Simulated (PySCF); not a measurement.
A series of linear complexes of Cu(II)

All values are computed with PySCF: state-averaged CASSCF of the d shell with SC-NEVPT2, spin-free X2C, triple-zeta basis on the metal and double-zeta on the ligands, mean-field spin-orbit coupling; model geometries with bond lengths from ionic radii.

| complex | point group | M–L / Å | L–M–L / ° | solvent |
| --- | --- | --- | --- | --- |
| CuI2 | D∞h | 2.55 | 180 | none |
| [Cu(NH3)2]2+ | D3d | 1.92 | 180 | none |
| Cu(SH)2 | C2h | 2.23 | 180 | none |
| [Cu(NCH)2]2+ | D∞h | 1.91 | 180 | none |

For CuI2, Cu(SH)2 the d shell alone is too small an active space: their values show what this model gives and aren't sound predictions.

Question: What are the ground states and moments?

Answer: 
```tsv
complex	shell	ground state (NEVPT2)	total orbital splitting (CASSCF fit) / cm⁻¹	μeff(300 K) / μB
CuI2	d9	2Σg+	2564	2.89
[Cu(NH3)2]2+	d9	2A1g	6767	2.13
Cu(SH)2	d9	2Ag	3655	2.93
[Cu(NCH)2]2+	d9	2Σg+	6501	2.19
```

In Cu(SH)2 the next state lies within 300 cm⁻¹ of the lowest, inside the method's error, so which of them is lowest is undecided.

The linear shape is imposed. Real complexes may take another, with another ground state.

Cost: 4 timed runs behind this (inputs of 3 to 9 atoms) took 2 to 9.4 s of wall time each, on one thread of Arm Neoverse V1 or Intel Xeon 6975P-C. The hosts were shared with other jobs.
